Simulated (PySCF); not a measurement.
**Frontier orbitals and the lowest excitations**

Species: C₅H₁₃NSi₂.
Numbering: `[CH2:1]=[CH:2][CH2:3][Si@H:4]1[CH2:5][CH2:6][SiH2:7][NH:8]1` (hydrogens: H9, H10 on C1; H11 on C2; H12, H13 on C3; H14 on Si4; H15, H16 on C5; H17, H18 on C6; H19, H20 on Si7; H21 on N8)

Level of theory: TDDFT CAM-B3LYP/def2-SVPD, vertical, gas phase, core orbitals frozen in the response in PySCF. The structure is a single PBE0-D3(BJ)/def2-SVP conformer in the gas phase; no vibrational or solvent corrections.

Kohn–Sham orbitals with the atoms that hold most of them (Löwdin shares over 4%, at most four atoms; ? is withheld):

```csv
orbital,ε (eV),atoms
LUMO+2,1.46,"Si7 14%, C6 12%, C2 9%, C1 9%"
LUMO+1,1.15,"C1 19%, C2 17%, Si7 8%, Si4 7%"
LUMO,1.12,"Si7 23%, Si4 17%, H21 17%, N8 8%"
HOMO,-8.19,?
HOMO-1,-8.72,?
HOMO-2,-9.60,"C5 20%, C6 17%, Si7 13%, Si4 10%"
HOMO-3,-10.16,"C6 24%, C5 19%, Si7 12%, Si4 9%"
```

Q: Give the leading atoms of the HOMO-1.

A: N8 (bonded to 2 Si and H) 32%; Si7 (bonded to C, N and 2 H) 9%; C1 (bonded to C and 2 H) 9%; C2 (bonded to 2 C and H) 9%. By element: nitrogen 32%, carbon 18% or more, silicon 9% or more.

Q: Which atoms hold the HOMO, and with what shares?

A: C1 (bonded to C and 2 H) 23%; C2 (bonded to 2 C and H) 18%; N8 (bonded to 2 Si and H) 16%; C3 (bonded to C, Si and 2 H) 14%. By element: carbon 55% or more, nitrogen 16%.

Q: How does S1 compare with the orbital gap of 9.32 eV?

A: S1 is at 6.31 eV (f = 0.036), 3.00 eV below the gap, made of HOMO→LUMO (50%), HOMO-1→LUMO (34%). Without the coupling terms of the response equations the lowest excitation would equal the gap.

Next come S2 at 6.60 eV (f 0.285), HOMO→LUMO+1 (76%), HOMO→LUMO+2 (9%); S3 at 6.93 eV (f 0.013), HOMO→LUMO+3 (55%), HOMO-1→LUMO+1 (13%); S4 at 6.95 eV (f 0.093), HOMO→LUMO+2 (27%), HOMO-1→LUMO+1 (24%), HOMO-1→LUMO+2 (12%); S5 at 7.16 eV (f 0.020), HOMO→LUMO+4 (48%), HOMO-1→LUMO (10%), HOMO→LUMO+2 (10%).

Löwdin shares depend on the basis, the more so with diffuse functions.

The TDDFT CAM-B3LYP/def2-SVPD run behind this (21 atoms in its input) took 4.3 min of wall time on one thread of Intel Xeon Platinum 8488C, with a peak memory of 1.3 GiB. The host was shared with other jobs.
